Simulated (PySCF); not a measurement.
C₄H₁₀N₂. Atoms are numbered in the order given.

```xyz
16

C      2.2249     0.3621    -1.0228
C      1.0658     0.5445    -0.3840
C      0.1852    -0.5522     0.1622
N      0.0621    -0.5077     1.6242
C     -1.2282    -0.5378    -0.4636
N     -2.0812     0.5921    -0.1337
H      2.6156    -0.6435    -1.2141
H      2.8274     1.2021    -1.3796
H      0.7112     1.5696    -0.2055
H      0.6416    -1.5220    -0.1032
H     -0.3238     0.3978     1.8997
H      0.9891    -0.5464     2.0488
H     -1.7419    -1.4569    -0.1375
H     -1.1249    -0.5956    -1.5602
H     -1.6600     1.4817    -0.3968
H     -2.2871     0.6236     0.8636
```
Charge 0, spin multiplicity 1.

Geometry optimised at B3LYP-D3(BJ)/def2-SVP. The values are those of a single conformer.

These are PBE/def2-TZVP (PySCF) values and carry that method's errors.

Atomic charges (e):

```csv
atom,IAO,Löwdin,meta-Löwdin,Mulliken
C1,-0.33,-0.22,-0.28,[?]
C2,-0.16,-0.21,-0.13,-0.18
C3,-0.03,-0.36,0.00,[?]
N4,-0.58,-0.13,-0.50,-0.46
C5,-0.16,-0.33,-0.12,[?]
N6,-0.58,-0.15,-0.50,-0.49
H7,0.14,0.12,0.12,[?]
H8,0.15,0.12,0.12,[?]
H9,0.13,0.13,0.10,[?]
H10,0.14,0.15,0.11,0.06
H11,0.23,0.14,0.20,0.18
H12,0.25,0.15,0.22,0.21
H13,0.15,0.14,0.12,[?]
H14,0.14,0.14,0.11,[?]
H15,0.24,0.15,0.21,0.20
H16,0.25,0.15,0.21,0.21
```

### Question
Some entries are withheld; supply them. (The exact figures need the calculation; the answer reports its results.)

### Answer

- C1, Mulliken: -0.27
- C3, Mulliken: 0.10
- C5, Mulliken: -0.08
- H7, Mulliken: 0.11
- H8, Mulliken: 0.12
- H9, Mulliken: 0.08
- H13, Mulliken: 0.11
- H14, Mulliken: 0.10

### Question
Give the Mayer and Wiberg (Löwdin basis) orders of the bonds. (The exact figures need the calculation; the answer reports its results.)

### Answer

```json
[
 {"bond": "C1–C2", "Mayer": "1.97", "Wiberg": "2.17"},
 {"bond": "C2–C3", "Mayer": "1.00", "Wiberg": "1.18"},
 {"bond": "C3–N4", "Mayer": "1.01", "Wiberg": "1.39"},
 {"bond": "C3–C5", "Mayer": "0.95", "Wiberg": "1.17"},
 {"bond": "C5–N6", "Mayer": "1.07", "Wiberg": "1.48"},
 {"bond": "C1–H7", "Mayer": "0.95", "Wiberg": "0.89"},
 {"bond": "C1–H8", "Mayer": "0.95", "Wiberg": "0.89"},
 {"bond": "C2–H9", "Mayer": "0.92", "Wiberg": "0.82"},
 {"bond": "C3–H10", "Mayer": "0.90", "Wiberg": "0.79"},
 {"bond": "N4–H11", "Mayer": "0.93", "Wiberg": "0.94"},
 {"bond": "N4–H12", "Mayer": "0.94", "Wiberg": "0.95"},
 {"bond": "C5–H13", "Mayer": "0.95", "Wiberg": "0.85"},
 {"bond": "C5–H14", "Mayer": "0.96", "Wiberg": "0.86"},
 {"bond": "N6–H15", "Mayer": "0.94", "Wiberg": "0.96"},
 {"bond": "N6–H16", "Mayer": "0.94", "Wiberg": "0.95"}
]
```
